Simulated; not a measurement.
Harmonic frequencies (cm⁻¹) at PBE0-D4/def2-TZVP from the program: 206, 222, 348, 415, 456, 533, 560, 642, 672, 721, 772, 943, 965, 1060, 1167, 1274, 1373, 2250, 2269, 3596, 3774.

Each molecule was computed in one conformer, which needn't be the lowest.

(1) Which molecule is it?
A. `C=N[SiH](O)F`
B. `OC1(F)N[SiH2]1`
C. `FC1N[SiH2]O1`
D. `O[SiH2]/N=C/F`

Answers

(1) B.

Wall times of runs on species here: PBE0-D4/def2-TZVP vibrational analysis (4 runs), 2.8 to 5.1 min each. They ran on 2 threads of various Arm Neoverse and Intel Xeon processors. Shared hosts; development build.
